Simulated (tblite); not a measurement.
C4H11N2Si (doublet state).
Atom-mapped SMILES: `[CH2:1][C@H:2]([CH:3]=[CH2:4])[NH:5][SiH2:6][NH2:7]` (hydrogens: H8, H9 on C1; H10 on C2; H11 on C3; H12, H13 on C4; H14 on N5; H15, H16 on Si6; H17, H18 on N7)
Bond orders are those of one Lewis drawing.

Computed with GFN2-xTB (tblite), gas phase: L-BFGS steps from a force-field or distance-geometry start until the largest atomic force falls under 0.01 eV/Å.

Step 18: E = -589.4263 eV
```
atom  x, y, z in Å  |  force x, y, z in eV/Å
C1      0.0226    1.0146    1.8065    0.004  -0.014  -0.029
C2      0.5487    0.1204    0.7622    0.041   0.022  -0.047
C3      1.7988    0.7704    0.1965   -0.009  -0.034  -0.014
C4      3.0001    0.2232    0.2317    0.004   0.019   0.031
N5     -0.3896   -0.0521   -0.3295    0.062  -0.008   0.009
Si6    -1.8732   -0.9118   -0.2260    0.044   0.044  -0.038
N7     -2.3936   -0.8316   -1.8724   -0.079   0.002  -0.010
H8      0.4011    0.9631    2.8082   -0.010  -0.024  -0.014
H9     -0.6306    1.8185    1.5323   -0.009  -0.003  -0.006
H10     0.8408   -0.8457    1.2142   -0.036   0.049  -0.061
H11     1.6311    1.7313   -0.2729   -0.009  -0.047   0.043
H12     3.8611    0.7112   -0.1952   -0.005   0.005   0.026
H13     3.1721   -0.7364    0.6921    0.010   0.018  -0.007
H14     0.0872   -0.1510   -1.2152    0.025   0.015   0.036
H15    -2.6845   -0.2543    0.8042   -0.021   0.039  -0.001
H16    -1.7813   -2.3469    0.0731   -0.018  -0.026  -0.016
H17    -2.3561    0.0607   -2.3408    0.042   0.012   0.062
H18    -3.2636   -1.2772   -2.1077   -0.035  -0.070   0.034
```

Step 19: E = -589.4277 eV
```
atom  x, y, z in Å  |  force x, y, z in eV/Å
C1      0.0226    1.0141    1.8055    0.001  -0.012  -0.032
C2      0.5491    0.1221    0.7611    0.042  -0.016  -0.063
C3      1.8006    0.7698    0.1975   -0.010  -0.034  -0.015
C4      3.0027    0.2234    0.2353   -0.028   0.026   0.008
N5     -0.3891   -0.0520   -0.3307    0.068   0.008   0.006
Si6    -1.8727   -0.9113   -0.2249    0.057   0.038  -0.064
N7     -2.3956   -0.8326   -1.8700   -0.096  -0.011  -0.021
H8      0.3992    0.9618    2.8072   -0.002  -0.024   0.006
H9     -0.6308    1.8163    1.5303   -0.028   0.025  -0.006
H10     0.8395   -0.8441    1.2102   -0.021   0.011  -0.029
H11     1.6296    1.7301   -0.2713    0.016  -0.035   0.036
H12     3.8613    0.7139   -0.1936    0.002  -0.008   0.039
H13     3.1743   -0.7382    0.6928    0.012   0.043  -0.009
H14     0.0881   -0.1470   -1.2165    0.017   0.009   0.033
H15    -2.6786   -0.2494    0.8044   -0.038   0.044   0.023
H16    -1.7882   -2.3479    0.0671   -0.009  -0.029   0.001
H17    -2.3557    0.0590   -2.3397    0.021  -0.001   0.056
H18    -3.2653   -1.2817   -2.1030   -0.003  -0.033   0.030
```

Task: Estimate the geometry and energy of step 20. (The exact step hangs on the optimiser's Hessian estimate; all steps are aligned on step 19, rigid shifts and turns removed.)

Result: E = -589.4289 eV, largest force 0.074 eV/Å
```
atom  x, y, z in Å  |  force x, y, z in eV/Å
C1      0.0228    1.0137    1.8040   -0.001  -0.003  -0.025
C2      0.5503    0.1233    0.7593    0.023  -0.039  -0.045
C3      1.8020    0.7688    0.1983   -0.007  -0.023  -0.015
C4      3.0045    0.2241    0.2387   -0.032   0.022  -0.013
N5     -0.3875   -0.0517   -0.3317    0.049   0.015  -0.021
Si6    -1.8711   -0.9101   -0.2248    0.036   0.016  -0.051
N7     -2.3990   -0.8337   -1.8678   -0.071   0.001  -0.022
H8      0.3975    0.9601    2.8061   -0.001  -0.023   0.010
H9     -0.6315    1.8146    1.5284   -0.034   0.034  -0.004
H10     0.8383   -0.8427    1.2062   -0.003  -0.033   0.004
H11     1.6285    1.7284   -0.2693    0.033  -0.007   0.019
H12     3.8615    0.7160   -0.1913    0.014  -0.008   0.044
H13     3.1766   -0.7388    0.6932    0.013   0.048  -0.002
H14     0.0898   -0.1431   -1.2176    0.015   0.003   0.022
H15    -2.6740   -0.2443    0.8053   -0.031   0.034   0.020
H16    -1.7947   -2.3494    0.0618    0.000  -0.007   0.012
H17    -2.3552    0.0574   -2.3382   -0.007  -0.022   0.046
H18    -3.2674   -1.2864   -2.0990    0.003  -0.006   0.021
```

The energy changes by -0.0012 eV. The first-order estimate −F·Δx gives -0.0017 eV and the mean of the old and new forces, exact on a quadratic surface, -0.0012 eV. The step makes an angle of 66° with the force vector and moves no atom by more than 0.009 Å.

The cost below is that of the whole relaxation. Hardware: Arm Neoverse V2, one thread (shared host). Cost: 0.54 s.
